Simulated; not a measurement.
Results of a calculation; reference values are marked as such.
Neutral roentgenium, 111 electrons, occupied as [Hg] 5f14 6p4 6d10 7s1 7d2 (a chosen configuration; the ground configuration is not known).

Level of theory: non-relativistic Kohn-Sham, PBEsol, spin-unpolarised, spherical densities, point nucleus; relativity is left out, which matters for an element this heavy (a radial shooting solver on a logarithmic mesh with Libxc functionals).

Energy parts (eV):
total: -1090389.69
kinetic: 1090194.75
electron-nucleus: -2583588.73
Hartree: 418915.22
exchange-correlation: -15910.93

Orbitals (lengths in bohr, moments of r in powers of bohr; r(max) is where P^2 peaks):
orbital	occ.	eigenvalue (eV)	r(max)
1s	2	-148335.5	0.009041
2s	2	-26744.63	0.04867
2p	6	-26037.54	0.03758
3s	2	-7191.541	0.1301
3p	6	-6830.548	0.1214
3d	10	-6154.868	0.09385
4s	2	-2025.077	0.2770
4p	6	-1847.439	0.2724
4d	10	-1513.205	0.2582
4f	14	-1042.067	0.2116
5s	2	-498.8788	0.5426
5p	6	-421.4549	0.5510
5d	10	-280.7749	0.5689
5f	14	-101.3350	0.6075
6s	2	-88.2402	1.096
6p	4	-62.6647	1.164
6d	10	-22.6143	1.376
7s	1	-11.1306	2.570
7d	2	-1.1966	5.705

The highest occupied level is 7d at -1.197 eV. Virial ratio -V/T = 2.00018. Summed over all electrons, <r^2> = 173.6 bohr^2, which gives a Langevin (diamagnetic) susceptibility term of -137 x 10^-6 cm^3/mol. The electron density at the nucleus is 9.929e+05 e/bohr^3. The density falls to 0.001 e/bohr^3 at r = 5.42 bohr.

The calculation behind this took 0.12 s of wall time on one thread (processor not recorded).
